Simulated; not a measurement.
Program: an electronic-structure code.

The input (input.yaml):

```yaml
crystal:
  periodic: [false, false, false]
  atoms:
    - { symbol: Ge, position_ang: [0.369593, 0.056981, -0.215777] }
    - { symbol: F, position_ang: [0.151392, -0.195933, 1.533315] }
    - { symbol: H, position_ang: [1.900672, 0.000373, -0.433285] }
    - { symbol: H, position_ang: [-0.223573, 1.443671, -0.540908] }
    - { symbol: H, position_ang: [-0.365306, -1.104753, -0.919222] }
    - { symbol: S, position_ang: [-3.198655, 0.128287, 1.028647] }
    - { symbol: H, position_ang: [-3.304161, -1.225587, 0.913207] }
    - { symbol: H, position_ang: [-2.120964, 0.024161, 1.857622] }
basis:
  gaussian: { orbitals: def2-mTZVP }
hamiltonian:
  xc: pbe
  dispersion: d4
neb:
  order_check: false
  images: 9
  f_tol: 0.03
  max_iterations: 8
  final_atoms:
    - { symbol: Ge, position_ang: [-0.37258881, -0.04312779, -0.63511371] }
    - { symbol: F, position_ang: [-0.57721903, 0.50783238, 2.97488179] }
    - { symbol: H, position_ang: [0.70143048, -0.84145456, 0.13266188] }
    - { symbol: H, position_ang: [-0.06004368, 1.4655988, -0.67762015] }
    - { symbol: H, position_ang: [-0.5921463, -0.61581756, -2.05471103] }
    - { symbol: S, position_ang: [-2.33294106, -0.15508339, 0.51052258] }
    - { symbol: H, position_ang: [-2.3144616, -1.50978792, 0.66391889] }
    - { symbol: H, position_ang: [-1.243032, 0.31904004, 2.30905876] }
  initial_path:
    images:
      - { positions_ang: [[0.369593, 0.056981, -0.215777], [0.151392, -0.195933, 1.533315], [1.900672, 0.000373, -0.433285], [-0.223573, 1.443671, -0.540908], [-0.365306, -1.104753, -0.919222], [-3.198655, 0.128287, 1.028647], [-3.304161, -1.225587, 0.913207], [-2.120964, 0.024161, 1.857622]] }
      - { positions_ang: [[0.29503897, 0.04780122, -0.17332401], [0.12261778, -0.15778519, 1.6319309], [1.81166162, 0.00604908, -0.45208446], [-0.32836112, 1.40957022, -0.53386509], [-0.43708463, -1.13505103, -0.84059709], [-3.04266464, 0.09907556, 0.98554239], [-3.27740683, -1.15869972, 0.73417484], [-1.93480314, 0.01623987, 1.87182151]] }
      - { positions_ang: [[0.22048493, 0.03862143, -0.13087102], [0.09384355, -0.11963738, 1.7305468], [1.72265124, 0.01172517, -0.47088392], [-0.43314924, 1.37546944, -0.52682218], [-0.50886327, -1.16534907, -0.76197218], [-2.88667428, 0.06986412, 0.94243779], [-3.25065265, -1.09181243, 0.55514268], [-1.74864229, 0.00831873, 1.88602103]] }
      - { positions_ang: [[0.1459309, 0.02944165, -0.08841803], [0.06506933, -0.08148958, 1.8291627], [1.63364086, 0.01740125, -0.48968338], [-0.53793736, 1.34136866, -0.51977927], [-0.5806419, -1.1956471, -0.68334726], [-2.73068391, 0.04065267, 0.89933318], [-3.22389848, -1.02492515, 0.37611052], [-1.56248143, 0.0003976, 1.90022054]] }
      - { positions_ang: [[0.07137687, 0.02026186, -0.04596504], [0.03629511, -0.04334177, 1.92777861], [1.54463047, 0.02307733, -0.50848284], [-0.64272549, 1.30726788, -0.51273636], [-0.65242053, -1.22594513, -0.60472235], [-2.57469355, 0.01144123, 0.85622858], [-3.1971443, -0.95803787, 0.19707836], [-1.37632057, -0.00752354, 1.91442005]] }
      - { positions_ang: [[-0.00317717, 0.01108208, -0.00351205], [0.00752088, -0.00519396, 2.02639451], [1.45562009, 0.02875341, -0.5272823], [-0.74751361, 1.2731671, -0.50569345], [-0.72419916, -1.25624316, -0.52609744], [-2.41870319, -0.01777021, 0.81312397], [-3.17039013, -0.89115059, 0.0180462], [-1.19015972, -0.01544467, 1.92861957]] }
      - { positions_ang: [[-0.0770595, 0.00024011, -0.12983238], [-0.1094271, 0.09741131, 2.21609196], [1.30478217, -0.14528818, -0.39529347], [-0.61001962, 1.31165344, -0.54007879], [-0.69778859, -1.12815804, -0.83182016], [-2.40155076, -0.04523285, 0.75260369], [-2.99920442, -1.01487805, 0.14722074], [-1.20073417, 0.05145227, 2.00470741]] }
      - { positions_ang: [[-0.15094182, -0.01060187, -0.25615272], [-0.22637508, 0.20001658, 2.40578942], [1.15394425, -0.31932978, -0.26330463], [-0.47252564, 1.35013978, -0.57446413], [-0.67137802, -1.00007292, -1.13754288], [-2.38439834, -0.07269548, 0.69208342], [-2.82801872, -1.13860552, 0.27639527], [-1.21130863, 0.11834921, 2.08079524]] }
      - { positions_ang: [[-0.22482415, -0.02144384, -0.38247305], [-0.34332307, 0.30262185, 2.59548688], [1.00310633, -0.49337137, -0.13131579], [-0.33503165, 1.38862612, -0.60884947], [-0.64496745, -0.8719878, -1.4432656], [-2.36724591, -0.10015812, 0.63156314], [-2.65683301, -1.26233299, 0.40556981], [-1.22188309, 0.18524615, 2.15688308]] }
      - { positions_ang: [[-0.29870648, -0.03228582, -0.50879338], [-0.46027105, 0.40522711, 2.78518433], [0.8522684, -0.66741296, 0.00067304], [-0.19753766, 1.42711246, -0.64323481], [-0.61855687, -0.74390268, -1.74898832], [-2.35009349, -0.12762075, 0.57104286], [-2.48564731, -1.38606046, 0.53474435], [-1.23245754, 0.25214309, 2.23297092]] }
      - { positions_ang: [[-0.37258881, -0.04312779, -0.63511371], [-0.57721903, 0.50783238, 2.97488179], [0.70143048, -0.84145456, 0.13266188], [-0.06004368, 1.4655988, -0.67762015], [-0.5921463, -0.61581756, -2.05471103], [-2.33294106, -0.15508339, 0.51052258], [-2.3144616, -1.50978792, 0.66391889], [-1.243032, 0.31904004, 2.30905876]] }
  n_images: 5
```

Run as:

```bash
$ dft run input.yaml --threads 2 --pin off --max-ram 3072MiB --backend cpu --events-out ev --progress --plain --runs-dir out
```

Q: What does the program answer?

A: The input was rejected before any iteration.

```
Error: YAML parse error: error: line 44 column 3: unknown field `n_images`, expected one of images, spring, climbing, order_check, relax_end_points, f_tol, exx_force_gate, max_iterations, max_displacement, density_extrapolation, optimiser, initial_path, freeze_fraction, magnetization_jump, magnetization_bend, levels_near_fermi, parallel_images, constraints, final_atoms
  --> <input>:44:3
   |
42 |       - { positions_ang: [[-0.29870648, -0.03228582, -0.50879338], …
43 |       - { positions_ang: [[-0.37258881, -0.04312779, -0.63511371], …
44 |   n_images: 5
   |   ^ unknown field `n_images`, expected one of images, spring, climbing, order_check, relax_end_points, f_tol, exx_force_gate, max_iterations, max_displacement, density_extrapolation, optimiser, initial_path, freeze_fraction, magnetization_jump, magnetization_bend, levels_near_fermi, parallel_images, constraints, final_atoms
```

The PBE-D4/def2-mTZVP path search behind this (8 atoms in its input) lasted 0.03 s of wall time on 2 threads of Intel Xeon Platinum 8259CL (Skylake/Cascade Lake). The host was shared with other jobs. The program was a development build.
